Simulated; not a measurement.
Ligand exchange: BOF + In(CH3)2(OH) → B(OH)O + In(CH3)2F

Species: BOF (fluoro(oxo)borane) `O=BF`, singlet; In(CH3)2(OH), singlet; B(OH)O (oxoborinic acid), singlet; In(CH3)2F, singlet. The partners trade F for OH: B–F and In–OH bonds give way to B–OH and In–F.

Shapes, held fixed at every level: PBE0-D4/def2-TZVP. Programs: an electronic-structure code. Electronic energies: no zero-point or thermal term.

(1) Estimate ΔE of this reaction.

Results:

(1) The highest level, CCSD(T)/def2-TZVPP, gives ΔE = -36.0 kJ/mol; the levels span -46.7 to -34.0. The column of differences is taken from that level and isn't an error. No measured value is set beside it here. For atoms past krypton def2 sets carry core potentials with scalar relativity. Outer-core shells of In are correlated, in sets that cover them unevenly. Core time is wall time times threads, on shared x86 and Arm servers, and rough.

```tsv
level	kind	ΔE (kJ/mol)	less CCSD(T)/def2-TZVPP	core time (sum over the molecules)
r2SCAN-D4/def2-TZVPP	meta-GGA	-45.6	-9.6	30 s
B3LYP-D4/def2-TZVPP	global hybrid	-46.1	-10.1	30 s
r2SCAN0-D4/def2-TZVPP	global hybrid	-46.7	-10.7	30 s
wB97X-V/def2-TZVPP	range-separated hybrid	-45.8	-9.8	50 s
MP2/def2-TZVPP	perturbation theory	-34.0	+2.0	–
CCSD(T)/def2-SVP	coupled cluster or CI	-46.4	-10.4	36 s
CCSD(T)/def2-TZVPP	coupled cluster or CI	-36.0	0.0	12 min
```

Cost: 27 timed runs behind this (inputs of 3 to 11 atoms) took 0.45 s to 2.2 min of wall time each (median 2.8 s), on 2 to 4 threads of Arm Neoverse V2 (where recorded). Of these: r2SCAN0-D4/def2-TZVPP single point (4 runs), 1.1 to 3.6 s each; CCSD(T)/def2-TZVPP single point (4 runs), 2.2 s to 2.2 min each. This isn't a like-for-like benchmark. Some hosts were shared, so the times are rough. The program was a development build.
